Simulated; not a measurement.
The cluster Ge₂C₅. The state is a singlet with charge 0. Geometry r2SCAN-D4/def2-SVP, basis def2-TZVP.

```xyz
7

Ge    0.908   -1.473    1.142
Ge   -1.760    1.374   -1.117
C     1.188    0.385   -0.241
C    -0.778   -0.711   -0.003
C    -0.137    0.494   -0.667
C     2.168   -0.237    0.295
C    -1.591    0.168    0.590
```

| run | HOMO (eV) | LUMO (eV) |
| --- | --- | --- |
| A | -6.42 | -3.04 |
| B | -8.24 | -1.12 |
| C | -6.22 | -3.21 |
| D | -5.79 | -3.74 |
| E | -5.59 | -3.77 |

B3LYP takes the VWN-RPA correlation. Another isomer (singlet) lies 1.29 eV lower at PBE0-D4/def2-TZVP; other spin states weren't run for this one.

Question: The runs used B3LYP, PBE, PBE0, r2SCAN, ωB97M-V. Estimate which is which.

Answer: A PBE0 (25 % exact exchange); B ωB97M-V (range-separated); C B3LYP (20 % exact exchange); D r2SCAN (0 % exact exchange); E PBE (0 % exact exchange). Exact exchange lowers occupied and raises empty levels; among semilocal functionals meta-GGAs tend to open the gap a little, and such runs are hard to tell apart. The gap grows from 1.82 eV (PBE) to 7.13 eV (ωB97M-V). The restricted singlet is unstable towards broken spin symmetry in Hartree–Fock (as tested in another run); at PBE0-D4/def2-TZVP, ωB97M-V/def2-TZVP, B3LYP-D4/def2-TZVP, r2SCAN-D4/def2-TZVP and others this wasn't settled.

Cost: 5 timed runs behind this (inputs of 7 atoms) took 4.1 to 18 s of wall time each (median 6.5 s), on 4 threads of Arm Neoverse V1. Of these: B3LYP-D4/def2-TZVP single point, 6 s; PBE0-D4/def2-TZVP single point, 6.5 s; r2SCAN-D4/def2-TZVP single point, 7.5 s; wB97M-V/def2-TZVP single point, 18 s. Each time covers all that its run computed. The hosts were shared with other jobs. The program was a development build.
